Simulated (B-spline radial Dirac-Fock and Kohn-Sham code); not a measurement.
How the binding energies of U¹⁵⁺ add up

System: uranium as U¹⁵⁺, configuration [Xe] 4f14 5d9; nuclear rms radius 5.8571 fm (A = 238).

Model: Dirac-Fock (average of configuration) total-energy differences with a finite nucleus, the Breit interaction including its frequency dependence, and self-energy and vacuum-polarisation corrections. Program: a radial finite-basis atomic code. Electron correlation is not included. Energies are counted from the vacuum level. Not every subshell is listed.

All terms are in eV, carry their sign (relaxation lowers the binding energy) and add up to the binding energy; ⟨r⟩ is the mean radius of the orbital in the initial state.

```
  subshell  −ε (Koopmans)  relaxation    Gaunt  retardation      QED  binding energy  ⟨r⟩ (bohr)
    K (1s)       116704.5      -97.07  -530.99        51.28  -256.12        115871.6       0.014
   L1 (2s)        22198.7      -55.30   -64.53         5.00   -42.36         22041.5       0.057
L2 (2p1/2)        21389.2      -61.10  -108.95        10.45    -3.30         21226.3       0.046
L3 (2p3/2)        17557.5      -55.05   -69.12        16.45    -5.51         17444.3       0.056
   M1 (3s)         5883.0      -28.37   -12.78         0.99    -9.98          5832.9       0.147
M2 (3p1/2)         5515.7      -29.95   -21.61         1.70    -1.08          5464.8       0.138
M3 (3p3/2)         4623.6      -26.66   -13.25         3.33    -1.48          4585.5       0.157
M4 (3d3/2)         4044.2      -30.30    -9.68         0.95     0.69          4005.9       0.135
   N1 (4s)         1735.9      -10.00    -2.98         0.24    -2.66          1720.5       0.320
N2 (4p1/2)         1569.2      -10.15    -5.10         0.39    -0.23          1554.1       0.318
N3 (4p3/2)         1333.2       -8.53    -2.84         0.80    -0.35          1322.3       0.353
N4 (4d3/2)         1066.5       -8.76    -1.64         0.14     0.20          1056.4       0.350
N6 (4f5/2)          671.1       -9.10     0.02        -0.08     0.18           662.1       0.350
N7 (4f7/2)          659.8       -8.85     0.33        -0.07     0.13           651.4       0.355
   O1 (5s)          590.6       -1.81    -0.72         0.06    -0.67           587.5       0.665
O2 (5p1/2)          522.5       -1.71    -1.17         0.08    -0.05           519.6       0.688
O3 (5p3/2)          464.4       -1.31    -0.63         0.19    -0.08           462.6       0.754
 O4,5 (5d)          354.1       -1.04    -0.19         0.03     0.03           353.0       0.842
```

For the deepest level, K (1s), the Breit terms make up -0.414 % of the binding energy, QED -0.221 % and orbital relaxation -0.084 %.

Spin-orbit splittings: 2p 3782.0 eV, 3p 879.3 eV, 4p 231.9 eV, 4f 10.75 eV, 5p 57.06 eV.

Going to the tabulated ground configuration of the next ion removes an electron from O4,5 (5d), computed at 353.0 eV. NIST lists 348 ± 3 eV as the ionisation energy of this species (theoretical), -4.95 eV from the computed value. Where a p, d or f shell is open in either ion the computed value averages over both j values and all terms, while the table refers to the lowest levels; that difference holds spin-orbit splitting (largest in heavy or highly charged ions), term energies where several electrons share open shells, and correlation, and it can reach 10 % or more.
